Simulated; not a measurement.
Start from `[CH3][Zn][CH]1B[SiH2]1` and change one atom or group to get `B1C[SiH2]1`.

PBE0-D4/def2-TZVP geometries, multiplicity 1. Each molecule was computed in one conformer, which needn't be the lowest.

Scalar relativity is left out up to krypton.

```json
{"property": "HOMO–LUMO gap (B3LYP/def2-TZVPP) / eV", "`[CH3][Zn][CH]1B[SiH2]1`": "5.06"}
{"property": "LUMO energy (PBE/def2-TZVPP) / eV", "`[CH3][Zn][CH]1B[SiH2]1`": "-2.09"}
{"property": "HOMO energy (ωB97M-V/def2-TZVPP) / eV", "`[CH3][Zn][CH]1B[SiH2]1`": "-8.69"}
{"property": "HOMO–LUMO gap (PBE/def2-TZVPP) / eV", "`[CH3][Zn][CH]1B[SiH2]1`": "3.52"}
{"property": "size of the dipole moment (B3LYP/def2-TZVPP) / D", "`[CH3][Zn][CH]1B[SiH2]1`": "1.45"}
{"property": "HOMO energy (PBE0/def2-TZVPP) / eV", "`[CH3][Zn][CH]1B[SiH2]1`": "-6.63"}
```

(1) Give the same properties after the change, and the shifts. (Best estimate.)

## Answers

(1) The program gave:
```
                                        property  `B1C[SiH2]1`  shift
           HOMO–LUMO gap (B3LYP/def2-TZVPP) / eV          5.06   0.00
               LUMO energy (PBE/def2-TZVPP) / eV         -2.44  -0.35
           HOMO energy (ωB97M-V/def2-TZVPP) / eV         -9.02  -0.33
             HOMO–LUMO gap (PBE/def2-TZVPP) / eV          3.49  -0.03
size of the dipole moment (B3LYP/def2-TZVPP) / D          0.88  -0.57
              HOMO energy (PBE0/def2-TZVPP) / eV         -6.95  -0.32
```

The zero-point energy changes by -67.9 kJ/mol with -12 modes. Dipoles are sizes alone; their direction can turn.

B3LYP here is the variant with VWN-RPA as its local correlation; programs differ in this.

Positive LUMOs are unbound, so they and the gaps depend on the basis.

Wall times of runs on species here (8 to 12 atoms): PBE0-D4/def2-TZVPP single point (2 runs), 1.9 to 3.5 s each; B97M-V/def2-TZVPP single point (2 runs), 6.5 to 7.5 s each; wB97M-V/def2-TZVPP single point (2 runs), 7.5 to 11 s each; PBE0-D4/def2-TZVP relaxation (2 runs), 17 to 96 s each; PBE0-D4/def2-TZVP vibrational analysis (2 runs), 48 s to 2.9 min each. They ran on 2 to 4 threads of Arm Neoverse V2 or Intel Xeon Platinum 8488C. The hosts were shared with other jobs. The program was a development build.
